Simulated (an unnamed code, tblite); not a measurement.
Spin states of Fe(3-CNacac)3 (C18H18FeN3O6), formally d⁵, each relaxed with PBE-D4/def2-SVP in the unnamed code. Electronic energies in the gas phase.

The 6-31G sets use Cartesian d functions. The xTB rows come from tblite. B3LYP takes the VWN-RPA correlation. Correlated methods freeze 32 core orbitals; core or outer-core shells of Fe are correlated, in sets that lack core-valence functions. The rows differ in basis, and correlated rows in double-zeta sets carry the largest basis error. Single mean-field runs in def2-TZVP are fitted with def2-universal-jkfit.

Doublet geometry:

```xyz
46

Fe   -0.1388    0.0687    0.0914
O     0.8541    1.4363    0.9442
C     1.8836    2.0035    0.4582
C     2.6218    2.9462    1.3717
C     2.3451    1.8164   -0.8887
C     3.5193    2.5149   -1.2994
N     4.4909    3.0868   -1.6359
C     1.6383    1.0531   -1.8698
C     2.1214    1.0373   -3.2963
O     0.5827    0.3752   -1.6296
H     3.6786    2.6276    1.4807
H     2.6446    3.9701    0.9460
H     2.1319    2.9613    2.3612
H     3.1777    0.7036   -3.3461
H     1.4845    0.3628   -3.8951
H     2.0939    2.0584   -3.7288
O    -0.8493   -0.3829    1.8054
C    -1.9091    0.0753    2.3393
C    -2.2484   -0.4639    3.7047
C    -2.7675    1.0470    1.7325
C    -3.9250    1.4710    2.4496
N    -4.8803    1.8208    3.0412
C    -2.5165    1.6212    0.4444
C    -3.4716    2.6470   -0.1085
O    -1.5223    1.3284   -0.2919
H    -2.2578    0.3569    4.4507
H    -3.2663   -0.9031    3.7091
H    -1.5053   -1.2256    3.9988
H    -3.5765    3.5001    0.5917
H    -3.1084    3.0031   -1.0884
H    -4.4838    2.2078   -0.2215
O     1.3235   -1.0824    0.4266
C     1.4780   -2.2386   -0.0934
C     2.7879   -2.9226    0.1982
C     0.4933   -2.9003   -0.8923
C     0.8110   -4.1876   -1.4191
N     1.0741   -5.2469   -1.8585
C    -0.8303   -2.3888   -1.1121
C    -1.8375   -3.2294   -1.8516
O    -1.2361   -1.2565   -0.6973
H     2.6199   -3.8522    0.7800
H     3.2880   -3.2273   -0.7433
H     3.4417   -2.2409    0.7700
H    -2.0028   -4.1946   -1.3309
H    -2.7908   -2.6780   -1.9323
H    -1.4612   -3.4794   -2.8646
```

Quartet geometry:

Cartesian coordinates in Å:
```
Fe -0.186 0.316 -0.045
O -1.957 1.082 -0.004
C -3.000 0.575 0.518
C -4.279 1.349 0.337
C -3.023 -0.655 1.256
C -4.273 -1.114 1.770
N -5.303 -1.494 2.192
C -1.850 -1.422 1.538
C -1.962 -2.672 2.371
O -0.678 -1.122 1.135
H -5.009 0.746 -0.241
H -4.753 1.562 1.316
H -4.069 2.291 -0.199
H -2.697 -3.371 1.924
H -0.974 -3.157 2.448
H -2.339 -2.426 3.385
O 0.368 1.738 -1.190
C 1.292 2.595 -0.978
C 1.767 3.360 -2.188
C 1.856 2.878 0.303
C 2.895 3.851 0.376
N 3.758 4.649 0.441
C 1.361 2.307 1.534
C 1.955 2.770 2.841
O 0.437 1.447 1.576
H 1.598 4.448 -2.055
H 2.860 3.225 -2.322
H 1.232 3.004 -3.086
H 1.833 3.865 2.964
H 1.465 2.239 3.677
H 3.047 2.575 2.859
O -0.735 -0.927 -1.605
C -0.134 -1.966 -2.002
C -0.846 -2.859 -2.988
C 1.191 -2.328 -1.562
C 1.770 -3.529 -2.068
N 2.242 -4.524 -2.483
C 1.980 -1.518 -0.687
C 3.393 -1.931 -0.360
O 1.578 -0.434 -0.149
H -0.265 -2.946 -3.929
H -0.942 -3.888 -2.586
H -1.846 -2.443 -3.204
H 3.983 -2.094 -1.284
H 3.871 -1.156 0.265
H 3.389 -2.897 0.187
```

Run but left out: HF/6-31G, HF/def2-SVP, HF/def2-TZVP, MP2/def2-SVP (doublet: ⟨S²⟩ 1.06 to 1.35, where a pure state has 0.75).

Only these spin states were relaxed. A sextet, which d5 allows, wasn't run and may lie lower.

Question: Estimate which spin state lies lowest at each of these levels, and by how much: GFN1-xTB; GFN2-xTB; PBE-D4/def2-TZVP; r2SCAN-D4/def2-TZVP; r2SCANh-D4/def2-TZVP; B3LYP-D4/6-31G; B3LYP-D4/def2-TZVP; PBE0-D4/def2-TZVP; RPA@PBE/def2-SVP.

Answer: 
| level | quartet − doublet (kJ/mol) | lowest of these | remarks |
| --- | --- | --- | --- |
| GFN1-xTB | 151.2 | doublet | – |
| GFN2-xTB | 194.3 | doublet | – |
| PBE-D4/def2-TZVP | 58.3 | doublet | – |
| r2SCAN-D4/def2-TZVP | 43.0 | doublet | – |
| r2SCANh-D4/def2-TZVP | 28.9 | doublet | spin-contaminated (⟨S²⟩ 0.85) (doublet) |
| B3LYP-D4/6-31G | 21.0 | doublet | – |
| B3LYP-D4/def2-TZVP | 29.5 | doublet | – |
| PBE0-D4/def2-TZVP | 16.7 | doublet | – |
| RPA@PBE/def2-SVP | 29.6 | doublet | – |

The xTB methods have no term that favours high spin, so they put low spin too low.

```
  state  donor atoms  mean metal–ligand distance (Å)  range (Å)  Mulliken spin on the metal (PBE0)
doublet            6                           1.898  1.89–1.91                               1.07
quartet            6                           1.970  1.91–2.07                               2.94
```

⟨S²⟩ at PBE0-D4/def2-SVP: doublet 0.81 (pure 0.75).

Run times (inputs of 46 atoms): wall time on AMD EPYC 7R13, plus one NVIDIA H100 GPU. For example: B3LYP-D4/6-31G single point in the unnamed code (2 runs), 14 to 15 s each on one NVIDIA H100 GPU, with 2 threads; PBE0-D4/def2-TZVP single point in the unnamed code (2 runs), 17 to 24 s each on one NVIDIA H100 GPU, with 2 threads; B3LYP-D4/def2-TZVP single point in the unnamed code (2 runs), 18 to 25 s each on one NVIDIA H100 GPU, with 2 threads; r2SCAN-D4/def2-TZVP single point in the unnamed code (2 runs), 25 to 51 s each on one NVIDIA H100 GPU, with 2 threads; PBE-D4/def2-SVP relaxation in the unnamed code (2 runs), 86 s to 1.9 min each on one NVIDIA H100 GPU, with 2 threads. The times give a sense of scale, and aren't a controlled comparison. The hosts and some GPUs were shared with other jobs. The unnamed code was a development build.
